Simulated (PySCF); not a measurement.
Compound: C7H9FOSi.
Atom-mapped SMILES: `[F:1][CH2:2][c:3]1[cH:4][cH:5][cH:6][c:7]([O:8][SiH3:9])[cH:10]1`

Definitions: NICS(0) = −σiso at the ring centroid; NICS(1) = −σiso and NICS(1)zz = −σzz at ±1 Å along the ring normal z. Level: GIAO PBE0/pcSseg-1 (PySCF, non-relativistic, gas phase) on the GFN2-xTB geometry, one conformer.

Ring bond lengths (Å), with Mayer bond orders in brackets: C3–C4 1.390 (1.40), C4–C5 1.383 (1.44), C5–C6 1.383 (1.44), C6–C7 1.392 (1.41), C7–C10 1.390 (1.38), C10–C3 1.384 (1.41).

**Question.** Give the NICS values of each ring in ppm.

**Answer.** 
```csv
ring,type,NICS(0),"NICS(1), two faces","NICS(1)zz, two faces",rms pucker (Å),"centre to ring atoms, mean (Å)"
C3–C4–C5–C6–C7–C10,6-membered carbocycle; formal bonds all aromatic,-9.3,-11.0 / -10.9,-26.8 / -26.6,0.00,1.39
```

**Question.** What do they say, and how far can they be read as aromaticity?

**Answer.** 
- C3–C4–C5–C6–C7–C10: mean NICS(1)zz -26.7 ppm, shielded. For a flat ring without four-coordinate atoms the NICS criterion counts such a value as aromatic.

**Question.** What does the geometric index give? HOMA = 1 − mean of α(R − Ropt)² over the ring bonds, with Krygowski's 1993 parameters (CC: Ropt 1.388 Å, α 257.7 Å⁻²).

**Answer.** 
- C3–C4–C5–C6–C7–C10: HOMA 1.00 = 1 − EN − GEO, with mean bond length 1.387 Å, EN = α(Ropt − mean)² = 0.000 and GEO = α × variance = 0.004. The geometric and the magnetic index point the same way.

**Question.** What is the mean of the two in-plane components of NICS at the first NICS(1) probe listed for ring C3–C4–C5–C6–C7–C10, 1 Å off the ring?

**Answer.** The isotropic value is a third of the trace: (3 × -11.0 − (-26.8))/2 = -3.1 ppm.

**Question.** What are the shieldings of the ring atoms and their hydrogens in the same run (means over atoms taken as equivalent)?

**Answer.** 
```csv
atoms,environment,σ isotropic (ppm),"principal values of the symmetric part, first atom (ppm)"
C3,substituted aromatic carbon,40.8,"-55.4, 18.4, 159.3"
C4,aromatic CH carbon,67.6,"-32.6, 56.1, 179.2"
C5,aromatic CH carbon,51.5,"-58.3, 37.0, 175.8"
C6,aromatic CH carbon,63.2,"-23.7, 50.1, 163.1"
C7,aromatic carbon bearing oxygen,23.8,"-70.7, 25.0, 117.0"
C10,aromatic CH carbon,73.3,"-12.7, 56.6, 176.1"
H on C4,aromatic hydrogen,24.90,"21.3, 25.0, 28.5"
H on C5,aromatic hydrogen,24.12,"20.7, 25.0, 26.7"
H on C6,aromatic hydrogen,24.54,"20.6, 24.8, 28.2"
H on C10,aromatic hydrogen,24.66,"19.7, 23.2, 31.1"
```

Conformer computed: `[F:1][CH2:2][c:3]1[cH:4][cH:5][cH:6][c:7]([O:8][SiH3:9])[cH:10]1`: F1–C2–C3–C4 -177°, C6–C7–O8–Si9 180°.

Time and hardware: the PBE0/pcSseg-1 NMR shielding run behind this (19 atoms in its input) needed 43 s on one thread of Arm Neoverse V1, with a peak memory of 1 GiB. The host was shared with other jobs, which can slow a run.
